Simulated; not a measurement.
Reactions of `CS[SiH2]BO`.

Calculated with an electronic-structure code (gas phase, PBE0-D4/def2-TZVP geometries, no zero-point term in ΔE). CCSD(T)/CBS adds triple-zeta CCSD(T) − MP2 to the extrapolated MP2 energy (def2 sets, frozen cores). This one scheme is used for every species. DFT in def2-TZVPP. For Ga outer-core shells are correlated without core-valence functions, which leaves a few kJ/mol of doubt a bond. Scalar relativity is left out up to krypton. Each species was taken in one conformer, which may not be the lowest. Close contacts that the SMILES don't draw, and that count in the energies: Ga···O 2.21 Å in `OB[NH][GaH2]`.

```json
{"reaction": "`CS[SiH2]BO` + CH₄ → `CB[SiH2]SC` + H₂O", "PBE-D4 (eV)": "1.40", "r2SCAN-D4 (eV)": "1.42", "ωB97X-V (eV)": "1.40", "CCSD(T)/CBS(def2) (eV)": "1.35"}
{"reaction": "`CS[SiH2]BO` + `[NH2][GaH2]` → `OB[NH][GaH2]` + `CS[SiH3]`", "PBE-D4 (eV)": "-1.13", "r2SCAN-D4 (eV)": "-1.30", "ωB97X-V (eV)": "-1.30", "CCSD(T)/CBS(def2) (eV)": "-1.30"}
{"reaction": "`CS[SiH2]BO` + `OCS` → `CS[SiH2]S` + `OBCO`", "PBE-D4 (eV)": "-1.43", "r2SCAN-D4 (eV)": "-1.53", "ωB97X-V (eV)": "-1.49", "CCSD(T)/CBS(def2) (eV)": "-1.51"}
{"reaction": "`CS[SiH2]BO` → `OBCS[SiH3]`", "PBE-D4 (eV)": "-0.23", "r2SCAN-D4 (eV)": "-0.30", "ωB97X-V (eV)": "-0.32", "CCSD(T)/CBS(def2) (eV)": "-0.33"}
```

Largest T1 diagnostic: 0.014, for `[NH2][GaH2]`.

Wall-clock times of runs on species here (3 to 14 atoms): PBE-D4/def2-TZVPP single point (11 runs), 0.25 to 4.2 s each; PBE0-D4/def2-TZVP vibrational analysis (10 runs), 0.8 s to 5.4 min each. They ran on 2 to 4 threads of various AMD EPYC, Arm Neoverse and Intel Xeon processors (where recorded). Some hosts were shared with other jobs. The program was a development build.
